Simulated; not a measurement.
The numbers below are computed, except where a source is named.
Question: Ionisation of the hassium ion Hs3+, [Rn] 5f14 6d4 7s1, to Hs4+, [Rn] 5f14 6d4, under several functionals. Dirac Kohn-Sham, spin-unpolarised, spherical densities, point nucleus; open shells fill j = l - 1/2 first; a radial shooting solver on a logarithmic mesh with Libxc functionals. The NIST Atomic Spectra Database gives 37.7 eV (semi-empirical). Rank these functionals by the error of their Delta-SCF ionisation energy: OLYP; LDA (Slater exchange, Perdew-Zunger correlation); RPBE; Wu-Cohen GGA; BLYP.

Answer: From best to worst: Wu-Cohen GGA 37.709 eV (+0.009); BLYP 37.749 eV (+0.049); RPBE 37.500 eV (-0.200); OLYP 37.369 eV (-0.331); LDA (Slater exchange, Perdew-Zunger correlation) 38.089 eV (+0.389). Spin polarisation and multiplet splitting are left out, so open shells lie too high by an amount that depends on their filling.

Beside tabulated values, note that spin-unpolarised runs miss the spin-polarisation part of the exchange energy of open shells.

Timing: 10 timed runs behind this took 0.25 to 0.36 s of wall time each (median 0.28 s), on one thread (processor not recorded).
